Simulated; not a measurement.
Reactions of `[GeH3][O][GeH3]`.

Gas-phase electronic energies from the program, PBE0-D4/def2-TZVP geometries. CCSD(T)/CBS adds triple-zeta CCSD(T) − MP2 to the extrapolated MP2 energy (def2 sets, frozen cores). This one scheme is used for every species, atoms too. DFT in def2-TZVPP. Open shells (•) are unrestricted, without spin–orbit coupling. Spin–orbit coupling would lower the free atoms: a little for O; clearly for Ge. Bonds to Ge are less sure, by a few kJ/mol each and by 10 to 20 or more in all where they break to atoms, as the def2 sets lack core-valence functions. Scalar relativity is left out up to krypton. Each species was taken in one conformer, which may not be the lowest.

```csv
reaction,CCSD(T)/CBS(def2) (kcal/mol)
`[GeH3][O][GeH3]` + `C[SiH2]C(=N)N` → `N=[C](N)[GeH3]` + `C[SiH2][O][GeH3]`,-15.6
`[GeH3][O][GeH3]` + `NBS` → `NB[S][GeH3]` + `[OH][GeH3]`,-3.3
`[GeH3][O][GeH3]` + `[F][Ge]([F])([F])[SiH3]` → `[F][Ge]([F])([F])[GeH3]` + `[SiH3][O][GeH3]`,-20.1
`[GeH3][O][GeH3]` + `O[SiH3]` → `[SiH3][O][GeH3]` + `[OH][GeH3]`,-1.0
`[GeH3][O][GeH3]` + `CNBF` → `C[N]([GeH3])BF` + `[OH][GeH3]`,?
`[GeH3][O][GeH3]` → `[OH][GeH2][GeH3]`,?
`[GeH3][O][GeH3]` + `CSSC` → `CS[S][GeH3]` + `C[O][GeH3]`,9.8
`[GeH3][O][GeH3]` → `[OH][GeH3]` + `[GeH2]`,?
`[GeH3][O][GeH3]` → 2 Ge• + 6 H• + O•,613.9
`[GeH3][O][GeH3]` + `CO[SiH2]N` → `CO[SiH2][NH][GeH3]` + `[OH][GeH3]`,5.6
```

Problem. Fill in the missing values. (Best estimate.)

Solution. The calculation gave: `[GeH3][O][GeH3]` + `CNBF` → `C[N]([GeH3])BF` + `[OH][GeH3]`: +6.8 kcal/mol; `[GeH3][O][GeH3]` → `[OH][GeH2][GeH3]`: +0.6 kcal/mol; `[GeH3][O][GeH3]` → `[OH][GeH3]` + `[GeH2]`: +47.9 kcal/mol.

Largest T1 diagnostic: 0.013, for `N=[C](N)[GeH3]`.

Wall times of runs on species here (3 to 14 atoms): PBE0-D4/def2-TZVPP single point (20 runs), 0.4 to 15 s each on 2 to 4 threads, plus one NVIDIA H100 GPU for one of the runs; PBE0-D4/def2-TZVP vibrational analysis (16 runs), 3 s to 9.3 min each on 2 to 4 threads. They ran on various AMD EPYC, Arm Neoverse and Intel Xeon processors (where recorded). Some hosts and some GPUs were shared with other jobs. The program was a development build.
